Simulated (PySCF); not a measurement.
Unrelated species, one level of theory. Theory: TDDFT CAM-B3LYP/def2-SVPD, vertical, gas phase, core orbitals frozen in the response (PySCF). Geometries: PBE0-D3(BJ)/def2-SVP; one conformer of each isolated species. Triplets are in the Tamm–Dancoff approximation. Relativistic effects are left out although some hold elements past zinc. Ions are computed without counter-ions or solvent.

Problem. Rank by computed HOMO–LUMO gap, highest first.
A. `PBP` (BH5P2)
B. `O[C@@H](c1ccccc1F)CC` (C9H11FO)
C. `CC[O][Ti]([Cl])([Cl])[Cl]` (C2H5Cl3OTi)
D. `[NH3+]CC` ([C2H8N]+)
E. `c1cpc(C2CC2)cp1` (C7H8P2)
F. `[Li][C]#CC#N` (C3LiN)
G. `[GeH2]1[CH]=CC=[C]1C(=C)C` (C7H10Ge)
H. `CN[SiH2]F` (CH6FNSi)

Solution. D (12.39 eV), H (9.33 eV), B (8.87 eV), C (8.33 eV), A (7.90 eV), F (7.11 eV), G (6.68 eV), E (6.56 eV).

```
                   SMILES  gap (eV)  S1 (eV)  HOMO (eV)  first f ≥ 0.01 (nm)  T1 (eV)             S1 mainly
                 CC[NH3+]     12.39     9.26     -16.69                  124     9.09             H→L (95%)
                CN[SiH2]F      9.33     5.82      -8.38                  168     5.63             H→L (94%)
     CC[C@@H](O)c1ccccc1F      8.87     5.37      -8.43                  231     4.06             H→L (57%)
CC[O][Ti]([Cl])([Cl])[Cl]      8.33     4.54     -10.43                  256     4.36             H→L (70%)
                      PBP      7.90     4.91      -8.56                  252     3.82           H-1→L (92%)
             [Li][C]#CC#N      7.11     4.57      -8.37                  253     3.79  H-1/H→L+1/L+2 (≥57%)
C=C(C)[C]1=CC=[CH][GeH2]1      6.68     4.00      -7.37                  310        –             H→L (95%)
          c1cpc(C2CC2)cp1      6.56     4.10      -7.79                  302     2.40             H→L (59%)
```

H and L stand for HOMO and LUMO; a dash means that no computed state gives the value. A slash joins orbitals within 0.01 eV of each other, whose weights are summed (≥ marks a lower bound).

Run times: 8 timed runs behind this (TDDFT CAM-B3LYP/def2-SVPD; inputs of 5 to 22 atoms) took 18 s to 4.6 min of wall time each (median 67 s), on one thread of Arm Neoverse V1 (where recorded). Some hosts were shared with other jobs.
